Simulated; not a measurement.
Question: Isoelectronic series with 20 electrons, each ion in its NIST ground configuration. Method: Dirac Kohn-Sham, PBE, spin-unpolarised, spherical densities, finite nucleus; open shells are shared between the two j in proportion to 2j + 1; Fermi nuclear charge, rms radius of each element as measured or else 0.836 A^(1/3) + 0.57 fm; computed with a radial shooting solver on a logarithmic mesh with Libxc functionals. Total energies (hartree) and orbital eigenvalues (hartree) (* marks an orbital that is empty in some or all of the ions):

ion,configuration,E (hartree),4p1/2*,4s1/2*,3d5/2,3d3/2,3p3/2,3p1/2
Hg60+,[Ar] 3d2,-15929.8977,-136.1655,-139.6595,-226.6204,-230.8199,-242.2533,-260.7212
Pb62+,[Ar] 3d2,-16858.0856,-145.5219,-149.1640,-241.1390,-245.8474,-257.6601,-278.5164
Po64+,[Ar] 3d2,-17820.5447,-155.2586,-159.0515,-256.1095,-261.3726,-273.5680,-297.0692
Rn66+,[Ar] 3d2,-18818.3064,-165.3867,-169.3326,-271.5325,-277.3989,-289.9806,-316.4074
Ra68+,[Ar] 3d2,-19853.0368,-175.9188,-180.0220,-287.4085,-293.9296,-306.9013,-336.5622
Th70+,[Ar] 3d2,-20925.7942,-186.8685,-191.1310,-303.7382,-310.9686,-324.3340,-357.5670
U72+,[Ar] 3d2,-22038.1318,-198.2505,-202.6742,-320.5222,-328.5195,-342.2826,-379.4587
Pu74+,[Ar] 3d2,-23191.9065,-210.0813,-214.6687,-337.7611,-346.5863,-360.7509,-402.2787
Cf78+,[Ar] 3d2,-25631.8449,-235.1633,-240.0865,-373.6054,-384.2827,-399.2625,-450.8906
Fm80+,[Ar] 3d2,-26921.3953,-248.4557,-253.5433,-392.2125,-403.9213,-419.3147,-476.7872
No82+,[Ar] 3d2,-28261.0805,-262.2812,-267.5319,-411.2768,-424.0921,-439.9034,-503.8267
Rf84+,[Ar] 3d2,-29652.8602,-276.6662,-282.0714,-430.7992,-444.8000,-461.0333,-532.0776
Sg86+,[Ar] 3d2,-31100.8117,-291.6424,-297.1967,-450.7797,-466.0491,-482.7085,-561.6219
Hs88+,[Ar] 3d2,-32608.1541,-307.2440,-312.9364,-471.2191,-487.8440,-504.9337,-592.5495
Ds90+,[Ar] 3d2,-34176.4103,-323.5065,-329.3058,-492.1188,-510.1906,-527.7148,-624.9543

Estimate the row of Cm76+ ([Ar] 3d2).

Answer: E (hartree) -24389.5732; 4p1/2* -222.3793; 4s1/2* -227.1362; 3d5/2 -355.4551; 3d3/2 -365.1724; 3p3/2 -379.7425; 3p1/2 -426.0733.

Run times: 16 timed runs behind this took 0.06 s of wall time each, on one thread (processor not recorded).
